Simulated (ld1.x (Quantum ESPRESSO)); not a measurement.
# Logarithmic derivatives: cerium (Ce), TM semilocal

ld1.x (Quantum ESPRESSO) 7.5 input, shortened:

```
&input
   title='Ce', zed=58., rel=1, dft='PBE', iswitch=3,
   config='[Xe] 4f1 5d2 6s1 6p0'
 /
 &inputp
   pseudotype=1, tm=.true., lloc=3,
   nlcc=.true., rcore=0.85
 /
4
5S  1  0   2.00   0.00  2.55  2.55  0.0
5P  2  1   6.00   0.00  3.05  3.05  0.0
5D  3  2   2.00   0.00  2.45  2.45  0.0
4F  4  3   1.00   0.00  0.90  0.90  0.0
 &test
   configts(1)='4f1 5s2 5p6 5d2 6s1 6p0'
 /
```

Occupied shells without a wave of their own: 6s. They enter only through the test configuration that unscreens the potential, and ld1.x also counts them in the model core charge.

The phase is arctan(r·u′/u) with u = r·R(r), unwrapped; energies in Ry, scanned from -5 to 5 Ry. A pole is an energy at which the radial function vanishes at the test radius. The pseudo phase is shifted by a multiple of π to meet the all-electron one at the reference energy, and phase errors are pseudo minus all-electron; the curves can meet again beyond the range given. Levels narrower than the energy grid can be missing from the lists of poles.

Question: For each channel, where are the poles, and over which energies does the pseudopotential scatter like the atom?

Answer:

```tsv
channel	radius (bohr)	reference energy (Ry)	poles, all-electron	poles, pseudo	unbroken range about the reference energy with phases within 0.05 rad	phase error 1 Ry above the reference energy (rad)
s	3.31	-2.87	-2.83, 1.96	-2.81, 0.86	not even at the reference energy	-0.006
p	3.31	-1.60	-1.48, 3.00	-1.47, 2.36	not even at the reference energy	-0.012
d	3.31	-0.16	0.43, 4.87	0.44, 4.68	below 2.0	+0.001
f	3.31	-0.28	-0.24, 2.73	-0.23, 2.75	not even at the reference energy	+0.008
```

The potential misses its own reference levels by up to 1.1 eV, so it is not fit for use. ld1.x takes every shell without a wave as core, so the model core holds the 6s electrons as well and exchange and correlation see them twice. This cancels in the reference configuration, but the file is broken for other ones, and its errors say nothing about a proper core correction.

Phases in the f channel:

| E (Ry) | all-electron | pseudo |
| --- | --- | --- |
| -5.00 | 1.442 | 1.442 |
| -4.74 | 1.438 | 1.438 |
| -4.48 | 1.435 | 1.435 |
| -4.22 | 1.431 | 1.431 |
| -3.96 | 1.427 | 1.427 |
| -3.70 | 1.423 | 1.423 |
| -3.44 | 1.418 | 1.418 |
| -3.18 | 1.413 | 1.413 |
| -2.92 | 1.407 | 1.407 |
| -2.66 | 1.400 | 1.400 |
| -2.40 | 1.393 | 1.393 |
| -2.14 | 1.384 | 1.384 |
| -1.88 | 1.374 | 1.374 |
| -1.62 | 1.362 | 1.362 |
| -1.36 | 1.347 | 1.347 |
| -1.10 | 1.328 | 1.329 |
| -0.84 | 1.302 | 1.302 |
| -0.58 | 1.253 | 1.256 |
| -0.32 | 0.648 | 0.881 |
| -0.06 | -1.831 | -1.823 |
| 0.20 | -1.921 | -1.917 |
| 0.46 | -2.020 | -2.015 |
| 0.72 | -2.186 | -2.178 |
| 0.98 | -2.546 | -2.527 |
| 1.24 | -3.344 | -3.310 |
| 1.50 | -4.069 | -4.051 |
| 1.76 | -4.381 | -4.373 |
| 2.02 | -4.530 | -4.525 |
| 2.28 | -4.617 | -4.613 |
| 2.54 | -4.677 | -4.674 |
| 2.80 | -4.724 | -4.721 |
| 3.06 | -4.766 | -4.762 |
| 3.32 | -4.807 | -4.803 |
| 3.58 | -4.854 | -4.848 |
| 3.84 | -4.913 | -4.905 |
| 4.10 | -5.002 | -4.989 |
| 4.36 | -5.169 | -5.139 |
| 4.62 | -5.594 | -5.504 |
| 4.88 | -6.641 | -6.479 |

Cost: the run behind this took 3.9 s of wall time on one thread (processor not recorded).
